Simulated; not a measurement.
Neutral protactinium inside a hard spherical wall (all orbitals vanish at R), configuration held at [Rn] 5f2 6d1 7s2 and not refilled when levels cross. Calculated with a radial shooting solver on a logarithmic mesh with Libxc functionals: scalar-relativistic Kohn-Sham, PBEsol, spin-polarised, spherical densities, finite nucleus; open shells are filled with parallel spins first (spin-orbit coupling, left out, can overturn this in heavy ions); Fermi nuclear charge, rms radius 5.6995 fm. Eigenvalues in eV for spin up, with the zero of energy where the potential of the charges vanishes at infinity; a dash marks a level that is unbound or too diffuse for the functional's potential to be trusted. A positive occupied level is held by the wall or, in an anion where self-interaction has pushed it up, behind a barrier. The pressure on the wall is -dE/dV.

R (bohr)  E (hartree)  kinetic (hartree)    e(6p)   e(7s)   e(5f)   e(6d)  e(7p, empty)  e(7d, empty)  pressure (GPa)
free      -27183.9387          31784.022  -22.878  -4.418  -2.824  -2.713        -1.248             -               0
20        -27183.9387          31784.022  -22.878  -4.418  -2.824  -2.712        -1.247         0.663        < 0.0001
12        -27183.9383          31784.026  -22.846  -4.395  -2.793  -2.685        -1.146         1.902         0.00605
8         -27183.9189          31784.166  -22.190  -3.815  -2.132  -2.099         0.109         6.027           0.706
7         -27183.8861          31784.353  -21.537  -3.106  -1.461  -1.474         1.428         9.075            2.46
5         -27183.5354          31785.951  -18.222   2.374   2.164   2.379        10.493        25.340            41.3
2.5       -27170.6300          31834.538   23.171  111.77  42.370  62.343        147.98        198.36            9180

Run times: 7 timed runs behind this took 0.39 to 0.47 s of wall time each (median 0.44 s), on one thread (processor not recorded).
